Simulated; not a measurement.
Calculated with an electronic-structure code (gas phase, PBE0-D4/def2-TZVP geometries, no zero-point term in ΔE). CBS: MP2 limit from def2 TZ/QZ plus the TZ coupled-cluster correction, frozen cores. DFT in def2-TZVPP. def2 core potentials past Kr. For I outer-core shells are correlated without core-valence functions, which leaves a few kJ/mol of doubt a bond. Each species was taken in one conformer, which may not be the lowest.

Reaction (formal exchange of groups at the Si–Si bond): `C=C[Si@@H](O)[Si@@H](O)F` + `ClCI` → `C=C[SiH](O)I` + `O[SiH](F)CCl`

```tsv
level	ΔE (kcal/mol)
PBE0-D4	-40.9
ωB97M-V	-44.0
SCS-MP2/def2-TZVPP	-42.5
MP2/def2-QZVPP	-44.4
```

**Question.** What does CCSD(T)/CBS give? (Estimate.)

**Answer.** The calculation gave: -42.1 kcal/mol. The listed levels differ from it by 1.2, -1.9, -0.4, -2.3 kcal/mol.

Largest T1 diagnostic among the species: 0.012.

From PBE to PBE0 (25 % exact exchange), in def2-TZVPP and without D4, ΔE moves by −3.1 kcal/mol. In def2-TZVPP, CCSD(T) changes the Hartree–Fock value by +3.9 kcal/mol (the triples alone add +0.5 kcal/mol) and MP2 changes it by +1.4 kcal/mol.

CCSD(T)/CBS has its own doubt, a few kJ/mol and more with outer-core shells, so smaller differences from it don't rank the levels.

Wall times of runs on species here (5 to 14 atoms): PBE0-D4/def2-TZVPP single point (4 runs), 1.2 to 3 s each on 2 to 4 threads, plus one NVIDIA H100 GPU for one of the runs; PBE0-D4/def2-TZVP vibrational analysis (3 runs), 19 s to 2.5 min each on 4 threads. They ran on various AMD EPYC and Arm Neoverse processors (where recorded). Some hosts and some GPUs were shared, and the program was a development build.
